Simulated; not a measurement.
The multiplicity was assumed; other spin states weren't computed.

# H13NNiO5 (charge +2) (charge 2, multiplicity 3)

These are the program with r2SCAN-D4/def2-TZVP // PBE-D3(BJ)/def2-SVP values and carry that method's errors.

* **highest occupied spin orbital**: -14.99 eV
* **charge on the central atom (Mulliken)**: 0.78 e
* **total energy**: -1946.5722 Ha
* **cost**: roughly 50 core-seconds

```xyz
20

Ni     0.0058     0.0021    -0.0038
N      2.0712    -0.0260    -0.0097
H      2.4332     0.9415     0.0232
H      2.4926    -0.5121     0.7987
H      2.5165    -0.4608    -0.8341
O     -2.1041    -0.0109     0.1060
H     -2.5914    -0.8525    -0.0050
H     -2.7502     0.7118    -0.0228
O      0.0387     2.0907     0.0076
H     -0.1488     2.7167     0.7349
H     -0.1052     2.5797    -0.8274
O     -0.2764    -2.0731    -0.0066
H     -0.0120    -2.7062    -0.7046
H     -0.1232    -2.5316     0.8454
O     -0.1419    -0.2026     2.0746
H      0.4528     0.1059     2.7880
H     -1.0528    -0.1097     2.4231
O     -0.1771     0.2031    -2.0833
H     -1.0298     0.0049    -2.5203
H      0.5019     0.1292    -2.7839
```
Charge +2, spin multiplicity 3.
